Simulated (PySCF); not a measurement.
CH$_{4}$OSSi, SMILES `O[SiH2]C=S` (H–O–Si–C torsion 0°, O–Si–C–S torsion 0°), neutral singlet in the gas phase. 

Cartesian coordinates (Å):
```xyz
8

O     -1.3827     0.9905     0.2812
Si    -0.6616    -0.4588     0.0607
C      1.1814    -0.1453    -0.1860
S      1.7589     1.3610    -0.1460
H     -0.7504     1.7221     0.2480
H     -0.8345    -1.3429     1.2424
H     -1.1864    -1.1539    -1.1432
H      1.8753    -0.9726    -0.3570
```
Charge 0, multiplicity 1.

All levels are single points at this geometry (PBE0-D4/def2-TZVP); Pople sets use spherical d functions. Orbital energies aren't observables, and empty levels follow the basis.

B3LYP-D3(BJ)/def2-TZVP in PySCF gives HOMO (eV) = -6.67.

Q: Estimate the HOMO (eV) from each of these levels: PBE0-D4/def2-TZVP in PySCF; B3LYP/3-21G in PySCF; B3LYP/LANL2DZ in PySCF; BP86/6-31G* in PySCF; HF/6-31G* in PySCF.

A: 
```json
[
 {"level": "PBE0-D4/def2-TZVP in PySCF", "HOMO (eV)": "-6.90"},
 {"level": "B3LYP/3-21G in PySCF", "HOMO (eV)": "-6.70"},
 {"level": "B3LYP/LANL2DZ in PySCF", "HOMO (eV)": "-6.82"},
 {"level": "BP86/6-31G* in PySCF", "HOMO (eV)": "-5.70"},
 {"level": "HF/6-31G* in PySCF", "HOMO (eV)": "-9.65"}
]
```
